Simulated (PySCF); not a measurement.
PySCF input for 1,2,4-triazole (C2H3N3), SMILES c1nc[nH]n1, r2SCAN/def2-TZVP. Coordinates come from a PBE0-D3(BJ)/def2-SVP optimisation.

```python
import numpy as np
from pyscf import gto, scf, dft, lo
from pyscf.data import radii
from pyscf.prop.polarizability import rks as pol

mol = gto.M(
    atom='''
    C     0.01319107    1.11462605    0.00000000
    N     1.15007177    0.37573459    0.00000000
    C     0.69594949   -0.85723487    0.00000000
    N    -0.65145350   -0.84099016    0.00000000
    N    -1.10534738    0.41434420    0.00000000
    H     0.00617501    2.20415214    0.00000000
    H     1.28619663   -1.77332456    0.00000000
    H    -1.30011119   -1.61879508    0.00000000
    ''',
    basis='def2-TZVP',
    charge=0,
    spin=0,
    symmetry=True,
    max_memory=1600,
    verbose=4,
)
mf = dft.RKS(mol, xc='r2scan').density_fit(auxbasis='def2-universal-jkfit')
mf.grids.level = 4
mf.conv_tol = 1e-10
mf.max_cycle = 100
mf.kernel()
mf.analyze()

# [left out here: the lines that compute and print the populations, bond orders and multipoles]
```

Output:

```
[...]
MO #90 (A' #64), energy= 2.20387545542781 occ= 0
MO #91 (A' #65), energy= 2.21303830375353 occ= 0
MO #92 (A' #66), energy= 2.29702314812425 occ= 0
MO #93 (A" #27), energy= 2.31925857011736 occ= 0
MO #94 (A" #28), energy= 2.38511329388096 occ= 0
MO #95 (A' #67), energy= 2.4099560941761 occ= 0
MO #96 (A' #68), energy= 2.44242553866264 occ= 0
MO #97 (A' #69), energy= 2.56072260561713 occ= 0
MO #98 (A' #70), energy= 2.59578732739461 occ= 0
MO #99 (A' #71), energy= 2.66907232655273 occ= 0
MO #100 (A' #72), energy= 2.79031484001408 occ= 0
MO #101 (A' #73), energy= 2.8233429872458 occ= 0
MO #102 (A" #29), energy= 2.83426116024549 occ= 0
MO #103 (A' #74), energy= 2.84562792638654 occ= 0
MO #104 (A" #30), energy= 2.86502026462023 occ= 0
MO #105 (A' #75), energy= 2.88812252479435 occ= 0
MO #106 (A' #76), energy= 2.89307760361702 occ= 0
MO #107 (A" #31), energy= 2.94228394251906 occ= 0
MO #108 (A" #32), energy= 2.98746233483964 occ= 0
MO #109 (A' #77), energy= 3.02539388291977 occ= 0
MO #110 (A" #33), energy= 3.0376211213653 occ= 0
MO #111 (A' #78), energy= 3.0732389931901 occ= 0
MO #112 (A' #79), energy= 3.13270675729698 occ= 0
MO #113 (A" #34), energy= 3.1568827263285 occ= 0
MO #114 (A' #80), energy= 3.26723531152441 occ= 0
MO #115 (A" #35), energy= 3.30798612724375 occ= 0
MO #116 (A' #81), energy= 3.33555578975315 occ= 0
MO #117 (A" #36), energy= 3.41279573012823 occ= 0
MO #118 (A" #37), energy= 3.42069214209828 occ= 0
MO #119 (A' #82), energy= 3.49253971594743 occ= 0
MO #120 (A" #38), energy= 3.49687560331463 occ= 0
MO #121 (A' #83), energy= 3.50118149319204 occ= 0
MO #122 (A' #84), energy= 3.56650397512198 occ= 0
MO #123 (A' #85), energy= 3.64007844784393 occ= 0
MO #124 (A' #86), energy= 3.64962756636255 occ= 0
MO #125 (A" #39), energy= 3.7120536377807 occ= 0
MO #126 (A' #87), energy= 3.74348296000976 occ= 0
MO #127 (A' #88), energy= 3.79872844183158 occ= 0
MO #128 (A' #89), energy= 3.8763620408474 occ= 0
MO #129 (A' #90), energy= 3.91521670515699 occ= 0
MO #130 (A' #91), energy= 3.9570193048886 occ= 0
MO #131 (A" #40), energy= 4.01094859081581 occ= 0
MO #132 (A' #92), energy= 4.08335034418437 occ= 0
MO #133 (A' #93), energy= 4.11874686961514 occ= 0
MO #134 (A' #94), energy= 4.35279523031015 occ= 0
MO #135 (A' #95), energy= 4.49947209845848 occ= 0
MO #136 (A" #41), energy= 4.56514788733566 occ= 0
MO #137 (A' #96), energy= 4.68385246544002 occ= 0
MO #138 (A" #42), energy= 4.70282528463427 occ= 0
MO #139 (A" #43), energy= 4.72241862258249 occ= 0
MO #140 (A" #44), energy= 4.75897877711812 occ= 0
MO #141 (A' #97), energy= 4.7950406282212 occ= 0
MO #142 (A" #45), energy= 4.82529454937077 occ= 0
MO #143 (A' #98), energy= 4.89037410016294 occ= 0
MO #144 (A" #46), energy= 4.89037935763998 occ= 0
MO #145 (A' #99), energy= 4.96673478828608 occ= 0
MO #146 (A" #47), energy= 5.01440868062772 occ= 0
MO #147 (A" #48), energy= 5.06629786308633 occ= 0
MO #148 (A' #100), energy= 5.12104028329081 occ= 0
MO #149 (A" #49), energy= 5.17038000329287 occ= 0
MO #150 (A' #101), energy= 5.21564683836385 occ= 0
MO #151 (A" #50), energy= 5.2417230975392 occ= 0
MO #152 (A" #51), energy= 5.26208218680847 occ= 0
MO #153 (A' #102), energy= 5.26979513202086 occ= 0
MO #154 (A' #103), energy= 5.32371024281764 occ= 0
MO #155 (A' #104), energy= 5.36947941012695 occ= 0
MO #156 (A' #105), energy= 5.41059040739385 occ= 0
MO #157 (A' #106), energy= 5.41830545010542 occ= 0
MO #158 (A" #52), energy= 5.4455353774542 occ= 0
MO #159 (A' #107), energy= 5.46307196276992 occ= 0
MO #160 (A' #108), energy= 5.5604268928303 occ= 0
MO #161 (A' #109), energy= 5.63926590724383 occ= 0
MO #162 (A' #110), energy= 5.69985704125373 occ= 0
MO #163 (A' #111), energy= 5.71689025715976 occ= 0
MO #164 (A" #53), energy= 5.82561352255881 occ= 0
MO #165 (A' #112), energy= 6.01609364442643 occ= 0
MO #166 (A' #113), energy= 6.2122802642119 occ= 0
MO #167 (A' #114), energy= 6.37162212780424 occ= 0
MO #168 (A' #115), energy= 7.07102045978711 occ= 0
MO #169 (A' #116), energy= 22.7542967027606 occ= 0
MO #170 (A' #117), energy= 22.8374083484457 occ= 0
MO #171 (A' #118), energy= 32.005889381156 occ= 0
MO #172 (A' #119), energy= 32.1290086327369 occ= 0
MO #173 (A' #120), energy= 32.2149412424238 occ= 0
 ** Mulliken pop on meta-lowdin orthogonal AOs  **
 ** Mulliken pop  **
pop of  0 C 1s            1.99991
pop of  0 C 2s            0.97663
pop of  0 C 3s            0.00719
pop of  0 C 4s            0.00110
pop of  0 C 5s            0.00017
pop of  0 C 2px           0.85966
pop of  0 C 2py           1.05491
pop of  0 C 2pz           1.01744
pop of  0 C 3px           0.01668
pop of  0 C 3py           0.00525
pop of  0 C 3pz           0.00214
pop of  0 C 4px           0.00068
pop of  0 C 4py           0.00096
pop of  0 C 4pz           0.00016
pop of  0 C 3dxy          0.00336
pop of  0 C 3dyz          0.00158
pop of  0 C 3dz^2         0.00200
pop of  0 C 3dxz          0.00264
pop of  0 C 3dx2-y2       0.00278
pop of  0 C 4dxy          0.00006
pop of  0 C 4dyz          0.00004
pop of  0 C 4dz^2         0.00024
pop of  0 C 4dxz          0.00001
pop of  0 C 4dx2-y2       0.00085
pop of  0 C 4f-3          0.00107
pop of  0 C 4f-2          0.00003
pop of  0 C 4f-1          0.00112
pop of  0 C 4f+0          0.00056
pop of  0 C 4f+1          0.00048
pop of  0 C 4f+2          0.00007
pop of  0 C 4f+3          0.00012
pop of  1 N 1s            1.99993
pop of  1 N 2s            1.42918
pop of  1 N 3s            0.01062
pop of  1 N 4s            0.00059
pop of  1 N 5s            0.00003
pop of  1 N 2px           1.51521
pop of  1 N 2py           1.13400
pop of  1 N 2pz           1.18622
pop of  1 N 3px           0.00709
pop of  1 N 3py           0.00597
pop of  1 N 3pz           0.00207
pop of  1 N 4px           0.00040
pop of  1 N 4py           0.00038
pop of  1 N 4pz           0.00012
pop of  1 N 3dxy          0.00336
pop of  1 N 3dyz          0.00067
pop of  1 N 3dz^2         0.00413
pop of  1 N 3dxz          0.00275
pop of  1 N 3dx2-y2       0.00278
pop of  1 N 4dxy          0.00016
pop of  1 N 4dyz          0.00008
pop of  1 N 4dz^2         0.00040
pop of  1 N 4dxz          0.00006
pop of  1 N 4dx2-y2       0.00018
pop of  1 N 4f-3          0.00042
pop of  1 N 4f-2          0.00002
pop of  1 N 4f-1          0.00020
pop of  1 N 4f+0          0.00018
pop of  1 N 4f+1          0.00032
pop of  1 N 4f+2          0.00003
pop of  1 N 4f+3          0.00027
pop of  2 C 1s            1.99991
pop of  2 C 2s            0.97750
pop of  2 C 3s            0.00666
pop of  2 C 4s            0.00103
pop of  2 C 5s            0.00017
pop of  2 C 2px           0.89670
pop of  2 C 2py           1.02377
pop of  2 C 2pz           1.02350
pop of  2 C 3px           0.01018
pop of  2 C 3py           0.00720
pop of  2 C 3pz           0.00247
pop of  2 C 4px           0.00092
pop of  2 C 4py           0.00116
pop of  2 C 4pz           0.00012
pop of  2 C 3dxy          0.00193
pop of  2 C 3dyz          0.00246
pop of  2 C 3dz^2         0.00202
pop of  2 C 3dxz          0.00218
pop of  2 C 3dx2-y2       0.00349
pop of  2 C 4dxy          0.00077
pop of  2 C 4dyz          0.00016
pop of  2 C 4dz^2         0.00020
pop of  2 C 4dxz          0.00001
pop of  2 C 4dx2-y2       0.00015
pop of  2 C 4f-3          0.00016
pop of  2 C 4f-2          0.00009
pop of  2 C 4f-1          0.00107
pop of  2 C 4f+0          0.00055
pop of  2 C 4f+1          0.00054
pop of  2 C 4f+2          0.00003
pop of  2 C 4f+3          0.00100
pop of  3 N 1s            1.99993
pop of  3 N 2s            1.21634
pop of  3 N 3s            0.00449
pop of  3 N 4s            0.00096
pop of  3 N 5s            0.00005
pop of  3 N 2px           1.18332
pop of  3 N 2py           1.13099
pop of  3 N 2pz           1.50672
pop of  3 N 3px           0.00500
pop of  3 N 3py           0.00446
pop of  3 N 3pz           0.00501
pop of  3 N 4px           0.00062
pop of  3 N 4py           0.00084
pop of  3 N 4pz           0.00021
pop of  3 N 3dxy          0.00235
pop of  3 N 3dyz          0.00209
pop of  3 N 3dz^2         0.00275
pop of  3 N 3dxz          0.00103
pop of  3 N 3dx2-y2       0.00258
pop of  3 N 4dxy          0.00037
pop of  3 N 4dyz          0.00015
pop of  3 N 4dz^2         0.00031
pop of  3 N 4dxz          0.00003
pop of  3 N 4dx2-y2       0.00006
pop of  3 N 4f-3          0.00023
pop of  3 N 4f-2          0.00002
pop of  3 N 4f-1          0.00061
pop of  3 N 4f+0          0.00047
pop of  3 N 4f+1          0.00053
pop of  3 N 4f+2          0.00001
pop of  3 N 4f+3          0.00088
pop of  4 N 1s            1.99993
pop of  4 N 2s            1.47611
pop of  4 N 3s            0.01124
pop of  4 N 4s            0.00041
pop of  4 N 5s            0.00005
pop of  4 N 2px           1.52805
pop of  4 N 2py           0.96874
pop of  4 N 2pz           1.22671
pop of  4 N 3px           0.00665
pop of  4 N 3py           0.00649
pop of  4 N 3pz           0.00308
pop of  4 N 4px           0.00043
pop of  4 N 4py           0.00028
pop of  4 N 4pz           0.00010
pop of  4 N 3dxy          0.00325
pop of  4 N 3dyz          0.00130
pop of  4 N 3dz^2         0.00391
pop of  4 N 3dxz          0.00277
pop of  4 N 3dx2-y2       0.00291
pop of  4 N 4dxy          0.00015
pop of  4 N 4dyz          0.00001
pop of  4 N 4dz^2         0.00034
pop of  4 N 4dxz          0.00004
pop of  4 N 4dx2-y2       0.00021
pop of  4 N 4f-3          0.00039
pop of  4 N 4f-2          0.00002
pop of  4 N 4f-1          0.00019
pop of  4 N 4f+0          0.00019
pop of  4 N 4f+1          0.00035
pop of  4 N 4f+2          0.00003
pop of  4 N 4f+3          0.00022
pop of  5 H 1s            0.84848
pop of  5 H 2s            0.00735
pop of  5 H 3s            0.00311
pop of  5 H 2px           0.00013
pop of  5 H 2py           0.00100
pop of  5 H 2pz           0.00020
pop of  6 H 1s            0.84557
pop of  6 H 2s            0.00719
pop of  6 H 3s            0.00323
pop of  6 H 2px           0.00053
pop of  6 H 2py           0.00062
pop of  6 H 2pz           0.00026
pop of  7 H 1s            0.71313
pop of  7 H 2s            0.00850
pop of  7 H 3s            0.00499
pop of  7 H 2px           0.00046
pop of  7 H 2py           0.00040
pop of  7 H 2pz           0.00110
 [note: PySCF takes these on meta-Lowdin orbitals]
 ** Mulliken atomic charges  **
charge of    0C =      0.04010
charge of    1N =     -0.30781
charge of    2C =      0.03189
charge of    3N =     -0.07338
charge of    4N =     -0.24454
charge of    5H =      0.13973
charge of    6H =      0.14259
charge of    7H =      0.27141
Dipole moment(X, Y, Z, Debye): -0.81588, -2.77056,  0.00000
Mulliken charges [ 0.0922 -0.3495  0.0841 -0.0826 -0.2626  0.1279  0.1448  0.2458] spin [0. 0. 0. 0. 0. 0. 0. 0.]
lowdin charges [-0.3384  0.073  -0.3141  0.1174  0.0081  0.1311  0.1343  0.1886] spin [0. 0. 0. 0. 0. 0. 0. 0.]
meta_lowdin charges [ 0.0401 -0.3078  0.0319 -0.0734 -0.2445  0.1397  0.1426  0.2714] spin [0. 0. 0. 0. 0. 0. 0. 0.]
IAO charges [ 0.045  -0.346   0.0353 -0.1255 -0.2634  0.1713  0.1741  0.3091] spin [0. 0. 0. 0. 0. 0. 0. 0.]
bond order C1-N2: Mayer 1.349, Wiberg (Lowdin) 1.688
bond order C1-C3: Mayer 0.026, Wiberg (Lowdin) 0.409
bond order N2-C3: Mayer 1.566, Wiberg (Lowdin) 1.904
bond order C1-N4: Mayer 0.043, Wiberg (Lowdin) 0.344
bond order N2-N4: Mayer 0.045, Wiberg (Lowdin) 0.236
bond order C3-N4: Mayer 1.279, Wiberg (Lowdin) 1.632
bond order C1-N5: Mayer 1.590, Wiberg (Lowdin) 1.949
bond order N2-N5: Mayer 0.025, Wiberg (Lowdin) 0.193
bond order C3-N5: Mayer 0.129, Wiberg (Lowdin) 0.317
bond order N4-N5: Mayer 1.119, Wiberg (Lowdin) 1.544
bond order C1-H6: Mayer 0.970, Wiberg (Lowdin) 0.877
bond order C3-H7: Mayer 0.957, Wiberg (Lowdin) 0.876
bond order N4-H8: Mayer 0.908, Wiberg (Lowdin) 0.880
dipole / D [-0.8159 -2.7706  0.    ] traceless quadrupole (Buckingham) / D A [[-7.6325  1.7018  0.    ]
 [ 1.7018 10.564   0.    ]
 [ 0.      0.     -2.9315]]
ESP charges [ 0.5046 -0.5793  0.1778 -0.0067 -0.5312  0.0452  0.108   0.2816]
Isotropic polarizability 39.849713084
Polarizability anisotropy 21.7496951536
```

The calculation finished and met its thresholds.

Cost: roughly 2.4 core-minutes.
